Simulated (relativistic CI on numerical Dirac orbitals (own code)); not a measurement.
# Mt64+: sensitivity of the levels to the model

Base calculation: Dirac-Coulomb-Breit CI, separate exchange-only KLI orbitals for each configuration, QED by a radiative potential, unscaled Slater integrals.

CI space (outside the closed core [Ar] 3d10): 4s²4p⁶4d⁹, 4s²4p⁶4d⁸4f, 4s²4p⁵4d¹⁰, 4s²4p⁵4d⁹4f, 4s4p⁶4d¹⁰, 4s4p⁶4d⁹4f, 4s²4p⁶4d⁸5s, 4s²4p⁶4d⁷4f5s, 4s²4p⁶4d⁸5p, 4s²4p⁵4d⁹5s, 4s²4p⁶4d⁸5f, 4s²4p⁶4d⁷5s5p, 4p⁶4d¹⁰4f, 4s²4p⁵4d⁹5d, 4s²4p⁶4d⁸6p, 4p⁶4d¹⁰5p, 4p⁶4d⁹4f², 4p⁶4d⁸4f³, 4p⁵4d¹⁰4f², 4p⁵4d⁹4f³, 4p⁶4d⁸4f²5s, 4s²4p⁶4d⁷5s², 4s²4p⁶4d⁶4f5s², 4s²4p⁵4d⁷4f5s², 4s4p⁶4d⁷4f5s², 4p⁶4d¹⁰5s, 4p⁵4d¹⁰4f5s. Double excitations out of closed p, d and f shells are left out; levels of such configurations are missing from the list, as are those of other unlisted configurations, and high levels can miss mixing partners. These lack a partner that the ground configuration has and come out too high: 4s²4p⁶4d⁸5p, 4s²4p⁵4d⁹5s, 4s²4p⁶4d⁸5f, 4s²4p⁵4d⁹5d, 4s²4p⁶4d⁸6p.

The lowest level and the first level of each name with at least 55 % of one term (blank where a level has no safe partner in the second run):

```tsv
Level	Base (eV)	Shift (eV)
4s²4p⁶4d⁹ ²D5/2	0.000	0.000
4s²4p⁶4d⁹ ²D3/2	132.041	-0.420
4s²4p⁶4d⁸4f ⁴I°15/2	404.835	-1.969
4s²4p⁶4d⁸4f ⁴H°13/2	409.023	-1.910
4s²4p⁵4d¹⁰ ²P°3/2	463.331	-1.180
4s²4p⁶4d⁸4f ⁴F°3/2	489.012	-1.932
4s²4p⁶4d⁸4f ⁴I°11/2	496.909	-1.962
4s²4p⁶4d⁸4f ²K°13/2	500.858	-1.968
4s²4p⁶4d⁸4f ²I°11/2	515.948	-1.954
4s²4p⁶4d⁸4f ⁴I°13/2	536.805	-1.956
4s²4p⁶4d⁸4f ²K°15/2	541.136	-1.971
```

At this charge energies of transitions that change n are usually good to better than 1 %, and those within a shell (Δn = 0) to a few per cent.

One thing was changed in a second run, which moved the levels as shown. Which?
A. QED terms removed
B. only the first 3 configurations
C. valence Slater integrals scaled by 0.9
D. Breit term removed

B. Only the first 3 configurations. With fewer configurations the levels that remain lose their mixing partners.

LS names give the leading component of a level, which can be under half, so a name can repeat, a term be missing and a line seem to break the LS rules.

Cost: of two timed runs behind this, the shorter needed 0.17 s of wall time and the longer 10 s, on one thread of Arm Neoverse V1. The hosts were shared with other jobs.
